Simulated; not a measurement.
Species: BPH₆, charge 0, singlet. BPH6 (SMILES B.P).
B3LYP-D3(BJ)/def2-TZVP minimum from the program:
```xyz
8

B      0.4472     1.0709     0.7449
H      1.5909     0.7859     0.9979
H      0.3181     2.0107     0.0011
H     -0.2889     1.0829     1.6995
P     -0.1786    -0.4276    -0.2975
H      0.4869    -0.7166    -1.5022
H     -1.5071    -0.4016    -0.7581
H     -0.1570    -1.7009     0.2993
```
Charge 0, spin multiplicity 1.

Total energies in cc-pV(T+d)Z, 14 correlated electrons, 6 frozen orbitals. Open shells are spin-unrestricted; no spin-orbit coupling. Cores are frozen in correlated methods. No relativity.

```json
[
 {"method": "HF", "program": "unnamed code", "energy (Eh)": "-368.90864", "minus CCSDT(Q) (mEh)": "363.71"},
 {"method": "MP2", "program": "unnamed code", "energy (Eh)": "-369.21519", "minus CCSDT(Q) (mEh)": "57.16"},
 {"method": "CCSD", "program": "unnamed code", "energy (Eh)": "-369.25852", "minus CCSDT(Q) (mEh)": "13.83"},
 {"method": "CCSD(T)", "program": "unnamed code", "energy (Eh)": "-369.27067", "minus CCSDT(Q) (mEh)": "1.68"},
 {"method": "CCSDT(Q)", "program": "unnamed code", "energy (Eh)": "-369.27235", "minus CCSDT(Q) (mEh)": "0.00"}
]
```

Rough core times of the program's runs on a shared machine: CCSD(T) under 20 s, CCSDT(Q) 50 min.
